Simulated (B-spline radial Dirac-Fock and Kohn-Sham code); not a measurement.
Core and valence levels of Hs

System: the Hs atom, configuration 1s2 2s2 2p6 3s2 3p6 3d10 4s2 4p6 4d10 4f14 5s2 5p6 5d10 5f14 6s2 6p6 6d6 7s2 (predicted ground configuration); nuclear rms radius 5.9666 fm (A = 269).

Input of the calculation (task.json; shells as n, l, electrons):

```json
{"items": [{
  "Z": 108,
  "q": 0,
  "cfg": [[1, 0, 2], [2, 0, 2], [2, 1, 6], [3, 0, 2], [3, 1, 6], [3, 2, 10], [4, 0, 2], [4, 1, 6], [4, 2, 10], [4, 3, 14], [5, 0, 2], [5, 1, 6], [5, 2, 10], [5, 3, 14], [6, 0, 2], [6, 1, 6], [6, 2, 6], [7, 0, 2]],
  "A": 269,
  "rrms": 5.9666,
  "do": ["binding"],
  "screen": [6, 2]
}]}
```

Command: `python xray_run.py task.json out`

The computed values come from a radial B-spline solver: Dirac-Fock ΔSCF + Breit + QED. Correlation energy is missing from these numbers. Energies are counted from the vacuum level.

All terms are in eV, carry their sign (relaxation lowers the binding energy) and add up to the binding energy; ⟨r⟩ is the mean radius of the orbital in the initial state.

```
subshell  −ε (Koopmans)  relaxation    Gaunt  retardation  self-energy  vacuum polarisation  binding energy  ⟨r⟩ (bohr)
       K       174482.0     -127.02  -949.82        92.06      -684.13               223.41        173036.5       0.011
      L1        35049.8      -76.62  -127.99        10.78      -126.98                41.47         34770.5       0.043
      L2        34007.6      -84.17  -211.74        16.30       -24.19                 8.98         33712.8       0.034
      L3        25169.2      -73.46  -119.22        31.37       -11.52                -1.10         24995.3       0.047
      M1         9392.0      -45.76   -27.51         2.55       -29.54                 9.97          9301.7       0.114
      M2         8903.8      -47.97   -44.23         2.61        -6.45                 2.41          8810.1       0.106
      M3         6768.9      -42.10   -24.25         6.73        -3.33                -0.36          6705.6       0.128
      M4         6022.0      -46.57   -18.99         2.01         1.54                -0.40          5959.6       0.110
      M5         5642.8      -44.84   -13.49         2.18         0.66                -0.37          5587.0       0.116
      N1         2674.9      -24.46    -7.00         0.66        -8.32                 2.83          2638.6       0.245
      N2         2440.8      -24.90   -11.29         0.61        -1.67                 0.67          2404.2       0.241
      N3         1835.8      -21.78    -5.50         1.74        -0.83                -0.13          1809.3       0.281
      N4         1472.6      -22.44    -3.54         0.31         0.49                -0.14          1447.3       0.273
      N5         1370.6      -21.62    -2.15         0.37         0.26                -0.12          1347.4       0.285
      N6          893.5      -23.17    -0.39        -0.13         0.50                -0.11           870.2       0.265
      N7          864.3      -22.73     0.26        -0.11         0.39                -0.10           842.0       0.270
      O1          683.8      -12.21    -1.75         0.15        -2.33                 0.80           668.4       0.491
      O2          580.3      -11.96    -2.79         0.12        -0.41                 0.17           565.4       0.502
      O3          414.3      -10.09    -1.17         0.43        -0.17                -0.05           403.3       0.583
      O4          261.9       -9.41    -0.53         0.04         0.16                -0.05           252.1       0.625
      O5          237.3       -8.92    -0.20         0.05         0.10                -0.04           228.3       0.651
      O6          58.08       -7.24     0.20        -0.05         0.12                -0.03           51.07       0.790
      O7          53.34       -7.00     0.30        -0.05         0.10                -0.03           46.67       0.810
      P1          120.9       -4.52    -0.32         0.02        -0.52                 0.18           115.8       1.039
      P2          83.83       -4.11    -0.49         0.01        -0.06                 0.03           79.21       1.123
      P3          50.85       -2.86    -0.14         0.07         0.00                -0.02           47.90       1.373
    P4,5           9.41       -1.39     0.02         0.00         0.03                -0.01            8.05       2.124
      Q1           9.85       -0.52    -0.02         0.00        -0.06                 0.02            9.26       2.881
```

For the deepest level, K (1s), the Breit terms make up -0.496 % of the binding energy, QED -0.266 % and orbital relaxation -0.073 %.

Spin-orbit splittings: 2p 8717.5 eV, 3p 2104.5 eV, 3d 372.6 eV, 4p 594.9 eV, 4d 99.91 eV, 4f 28.17 eV, 5p 162.1 eV, 5d 23.83 eV.

Going to the tabulated ground configuration of the next ion removes an electron from P4,5 (6d), computed at 8.05 eV. NIST lists 7.6 ± 0.5 eV as the ionisation energy of this species (semi-empirical), -0.45 eV from the computed value, within the stated uncertainty.
